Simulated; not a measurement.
Species: Al12C, charge 0, multiplicity 1, gas phase. Level: PBE0-D3(BJ)/def2-SVPD // B3LYP-D3(BJ)/def2-SVP. The multiplicity was assumed; other spin states weren't computed. The geometry has Ih symmetry (within 0.05 Å) and had no frequency check at the DFT level, so a distortion to lower symmetry isn't ruled out. 1 Ha = 27.2114 eV.

```csv
state (all at the geometry of the parent),total energy (Ha)
"parent, N electrons",-2945.15149
N − 1 electrons,-2944.90630
N + 1 electrons,-2945.20307
```

Problem. Work out the vertical ionisation energy, the vertical electron affinity, and from them the chemical potential μ = −(IE + EA)/2, the hardness η = IE − EA and the electrophilicity μ²/(2η).

Solution. IE = E(N − 1) − E(N) = 0.24519 Ha = 6.67 eV. EA = E(N) − E(N + 1) = 0.05158 Ha = 1.40 eV. Both are measured against an electron at rest far away. Fundamental gap IE − EA = 5.27 eV. μ = −(6.67 + 1.40)/2 = -4.04 eV. η = 5.27 eV. μ²/(2η) = 1.55 eV.
